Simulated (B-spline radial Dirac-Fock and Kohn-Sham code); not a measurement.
# Ionisation of each subshell: Fm⁺

System: fermium as Fm⁺, [Rn] 5f10 6d2 7s1 (an excited configuration); nuclear rms radius 5.8852 fm (A = 257).

Input of the calculation (task.json; shells as n, l, electrons):

```json
{"items": [{
  "Z": 100,
  "q": 1,
  "cfg": [[1, 0, 2], [2, 0, 2], [2, 1, 6], [3, 0, 2], [3, 1, 6], [3, 2, 10], [4, 0, 2], [4, 1, 6], [4, 2, 10], [4, 3, 14], [5, 0, 2], [5, 1, 6], [5, 2, 10], [5, 3, 10], [6, 0, 2], [6, 1, 6], [6, 2, 2], [7, 0, 1]],
  "A": 257,
  "rrms": 5.8852,
  "do": ["binding"]
}]}
```

Command: `python xray_run.py task.json out`

These are calculated numbers from a radial atomic solver; the model is relaxed Dirac-Fock hole states (ΔSCF) with Breit and QED corrections and a finite nucleus. Correlation and solid-state effects are left out. Energies are counted from the vacuum level. Subshells whose hole state is unreliable or did not converge are left out.

All terms are in eV, carry their sign (relaxation lowers the binding energy) and add up to the binding energy; ⟨r⟩ is the mean radius of the orbital in the initial state.

```
subshell  −ε (Koopmans)  relaxation    Gaunt  retardation  self-energy  vacuum polarisation  binding energy  ⟨r⟩ (bohr)
       K       143049.7     -115.42  -714.93        69.71      -483.80               137.63        141942.9       0.012
      L1        27823.2      -69.92   -91.20         7.35       -84.07                23.44         27608.8       0.049
      L2        26888.2      -76.45  -152.45        13.36       -11.23                 3.77         26665.2       0.040
      L3        21036.5      -68.44   -91.78        22.98        -7.85                -0.66         20890.7       0.051
      M1         7312.5      -41.13   -18.80         1.59       -19.76                 5.57          7239.9       0.129
      M2         6884.2      -42.98   -31.03         2.15        -3.19                 1.00          6810.2       0.121
      M3         5494.5      -38.55   -18.13         4.79        -2.17                -0.21          5440.3       0.141
      M4         4833.6      -42.63   -13.74         1.40         1.14                -0.24          4779.6       0.121
      M5         4568.4      -41.24    -9.72         1.52         0.49                -0.22          4519.3       0.127
      N1         2012.8      -21.02    -4.55         0.39        -5.43                 1.54          1983.7       0.279
      N2         1813.2      -21.30    -7.60         0.49        -0.78                 0.27          1784.3       0.276
      N3         1431.6      -18.95    -3.98         1.19        -0.51                -0.07          1409.2       0.314
      N4         1117.8      -19.43    -2.42         0.20         0.35                -0.08          1096.5       0.308
      N5         1049.7      -18.77    -1.43         0.24         0.19                -0.07          1029.8       0.318
      N6          636.2      -20.08    -0.10        -0.11         0.33                -0.06           616.1       0.302
      N7          617.5      -19.69     0.36        -0.10         0.26                -0.06           598.2       0.307
      O1          493.6       -9.86    -1.07         0.08        -1.43                 0.41           481.7       0.571
      O2          409.1       -9.51    -1.75         0.10        -0.17                 0.06           397.8       0.588
      O3          310.9       -8.13    -0.80         0.28        -0.10                -0.03           302.2       0.666
      O4          184.6       -7.29    -0.32         0.02         0.11                -0.02           177.1       0.729
      O5          169.6       -6.89    -0.11         0.03         0.07                -0.02           162.7       0.755
    O6,7          29.62       -4.55     0.17        -0.03         0.06                -0.01           25.26       1.042
      P2          58.77       -2.48    -0.28         0.01        -0.02                 0.01           56.00       1.370
      P3          41.06       -1.75    -0.10         0.04         0.00                -0.01           39.25       1.619
    P4,5          12.31       -0.56     0.01         0.00         0.02                 0.00           11.77       2.611
      Q1          13.24       -0.20    -0.02         0.00        -0.03                 0.01           12.99       3.392
```

For the deepest level, K (1s), the Breit terms make up -0.455 % of the binding energy, QED -0.244 % and orbital relaxation -0.081 %.

Spin-orbit splittings: 2p 5774.5 eV, 3p 1369.9 eV, 3d 260.3 eV, 4p 375.0 eV, 4d 66.61 eV, 4f 17.91 eV, 5p 95.66 eV, 5d 14.44 eV.
